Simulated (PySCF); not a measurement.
# Dipole moment and polarisability of Fe(PH3)(CO)4

Compound: Fe(PH3)(CO)4, C4H3FeO4P (singlet state).
Cartesian coordinates in Å at the PBE0-D3(BJ)/def2-SVP level; atoms count from 1:
```xyz
13
C4H3FeO4P angstrom
Fe     0.0021    0.0008   -0.4990
P     -0.0125   -0.0255    1.7098
H      0.6666    1.0008    2.4173
H      0.5358   -1.1415    2.3943
H     -1.2538    0.0435    2.3950
C      0.0091    0.0255   -2.2676
O      0.0149    0.0409   -3.4107
C      1.7777   -0.0004   -0.4606
O      2.9256    0.0019   -0.4371
C     -0.8762    1.5446   -0.4449
O     -1.4396    2.5442   -0.4029
C     -0.8788   -1.5427   -0.4898
O     -1.4403   -2.5443   -0.4816
```

Level: PBE0/def2-SVPD (PySCF), static field, nuclei fixed, core orbitals frozen in the response. The polarisability tensor in these axes (au):

```
x   109.56   0.02  -0.23
y     0.02 110.32  -0.05
z    -0.23  -0.05 121.83
```

Task: What are the eigenvalues, a third of the trace, and Δα (Δα² = ½Σ(αi − αj)² over the three pairs)?

Result: Principal values 109.55, 110.32 and 121.83 au; mean 113.90 au = 16.88 Å³ = 18.78 × 10⁻⁴⁰ C²·m²/J; Δα = 11.91 au (10 % of the mean).

Task: What is the dipole moment, and where does it point?

Result: (-0.03, -0.05, 3.86) D, 3.86 D in size, pointing from the negative to the positive side. Measured along this direction, the outermost atoms are O7 at the negative end and H5, H4 and H3 at the positive end.

Task: How large is μ²/3kT at 298 K beside α?

Result: In Gaussian units μ²/3kT = 120.63 Å³ against 16.88 Å³, a ratio of 7.15; the Debye molar polarisation (4π/3)N_A(α + μ²/3kT) is 346.9 cm³/mol, leaving out the vibrational part.

Task: Give the principal axes and the span of the nuclei along them.

Result: Largest value along (-0.02, 0.00, 1.00), where the nuclei span 5.83 Å; middle along (0.03, 1.00, 0.00), 5.09 Å; least along (1.00, -0.03, 0.02), 4.43 Å. The response follows the extents in order.

Task: Refractivity n − 1 of an ideal gas of it at 500 K and 1 atm, from the electronic α?

Result: N = p/kT = 1.4678 × 10¹⁹ cm⁻³, so n − 1 = 2π × N × 16.88 × 10⁻²⁴ cm³ = 1557 × 10⁻⁶ at long wavelengths.

Task: Find the Langevin capture rate constant for NH4+ (18.034 u) meeting this molecule (201.912 u), k = 2.342 × 10⁻⁹ cm³/s × √(α in Å³ / reduced mass in u).

Result: The reduced mass is 16.56 u, so k = 2.36 × 10⁻⁹ cm³/s. The formula leaves out the permanent dipole, which adds to the capture rate.

Task: Rayleigh depolarisation ratio (linearly polarised light, static tensor)?

Result: ρ = 3Δα²/(45ᾱ² + 4Δα²) = 425.5/(583811 + 567.4) = 0.000728.

Geometry: PBE0-D3(BJ)/def2-SVP; no solvent, vibrations or thermal averaging.

These values come from a run that also computed excited states. On one thread, Arm Neoverse V2 (aarch64), on a shared host, this took 87 s (grids of density and orbitals included) and 1.2 GiB of memory at its peak.
